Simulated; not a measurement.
Consider the formal exchange of groups at the In–Si bond: `C[SiH](F)[InH2]` + `[SiH3]CO[SiH3]` → `[SiH3]O[CH]([SiH3])[InH2]` + `C[SiH2]F`.

Program: an electronic-structure code. Geometries: PBE0-D4/def2-TZVP. ΔE: electronic, gas phase. CCSD(T)/CBS is the MP2 limit (def2-TZVPP, def2-QZVPP) plus CCSD(T) − MP2 in def2-TZVPP, frozen cores. Functionals use def2-TZVPP. def2 core potentials past Kr. For In outer-core shells are correlated without core-valence functions, which leaves a few kJ/mol of doubt a bond. Each species was taken in one conformer, which may not be the lowest.

```json
{"level": "PBE-D4", "ΔE (kJ/mol)": "36.0"}
{"level": "r2SCAN0", "ΔE (kJ/mol)": "35.8"}
```

(1) What does CCSD(T)/CBS give? (Estimate.)

Largest T1 diagnostic among the species: 0.014.

Answers

(1) The calculation gave: +20.4 kJ/mol. The listed levels differ from it by 15.6, 15.4 kJ/mol.

In def2-TZVPP, CCSD(T) changes the Hartree–Fock value by −27.0 kJ/mol (the triples alone add −5.3 kJ/mol) and MP2 changes it by −32.8 kJ/mol. Leaving LDA and LC-ωPBE aside and taking each functional with its dispersion term where it has one, the values, not all of them listed here, spread over 7.6 kJ/mol, from r2SCAN-D4 to HSE06-D4. LDA lies −12.8 kJ/mol from PBE without D4. At CCSD(T), def2-SVP lies +11.5 kJ/mol from the extrapolated value and def2-TZVPP +4.3 kJ/mol.

CCSD(T)/CBS has its own doubt, a few kJ/mol and more with outer-core shells, so smaller differences from it don't rank the levels.

Wall-clock times of runs on species here (8 to 14 atoms): PBE-D4/def2-TZVPP single point (4 runs), 1.8 to 5.5 s each on 2 to 4 threads, plus one NVIDIA H100 GPU for one of the runs; PBE0-D4/def2-TZVP vibrational analysis (4 runs), 59 s to 2.9 min each on 2 to 4 threads, plus one NVIDIA H100 GPU for one of the runs. They ran on AMD EPYC 7R13 or Arm Neoverse V2. The hosts and some GPUs were shared, and the program was a development build.
